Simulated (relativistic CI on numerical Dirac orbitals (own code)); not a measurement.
# What each ingredient does to the levels of At⁶⁶⁺

Base calculation: Dirac-Coulomb-Breit CI, separate exchange-only KLI orbitals for each configuration, a model potential for QED, unscaled Slater integrals.

Configurations in the expansion (outside the closed core [Ne]): 3s2 3p6 3d, 3s2 3p5 3d2, 3s 3p6 3d2, 3s2 3p6 4s, 3s2 3p6 4p, 3s2 3p6 4d, 3s2 3p5 3d 4s, 3s2 3p6 4f, 3s2 3p5 3d 4p, 3p6 3d3, 3p5 3d4, 3p5 3d3 4s. Double excitations out of closed p, d and f shells are left out; levels of such configurations are missing from the list, as are those of other unlisted configurations, and high levels can miss mixing partners. These lack a partner that the ground configuration has and come out too high: 3s2 3p5 3d 4p.

The lowest level and the first level of each name with at least 55 % of one term (blank where a level has no safe partner in the second run):

```csv
Level,Base (eV),Shift (eV)
3s2 3p6 3d 2D_3/2,0.00,0.00
3s2 3p6 3d 2D_5/2,147.82,-147.82
3s2 3p5 3d2 4D°_1/2,308.37,-45.53
3s2 3p5 3d2 4G°_9/2,449.29,-173.25
3s2 3p5 3d2 2H°_11/2,462.32,
3s2 3p5 3d2 2G°_9/2,483.71,
3s2 3p5 3d2 2F°_5/2,514.82,
3s2 3p5 3d2 2P°_1/2,522.23,-225.32
3s2 3p5 3d2 4G°_11/2,596.47,
3s 3p6 3d2 4F_3/2,1259.90,-757.44
3s 3p6 3d2 4F_7/2,1403.80,-901.34
3s 3p6 3d2 4P_3/2,1416.91,-896.79
3s 3p6 3d2 2G_9/2,1423.55,
3s 3p6 3d2 2F_5/2,1427.31,
```

At this charge energies of transitions that change n are usually good to better than 1 %, and those within a shell (Δn = 0) to a few per cent.

Q: One thing was changed in a second run, which moved the levels as shown. Which?
A. non-relativistic limit
B. Breit term removed
C. configuration mixing switched off
D. QED terms removed

A: A. Non-relativistic limit. Without relativity the fine structure collapses and s electrons lose their extra binding.

LS names give the leading component of a level, which can be under half, so a name can repeat, a term be missing and a line seem to break the LS rules.

Of two timed runs behind this, the shorter took 0.41 s of wall time and the longer 0.81 s, on one thread of Arm Neoverse N1. The hosts were shared with other jobs.
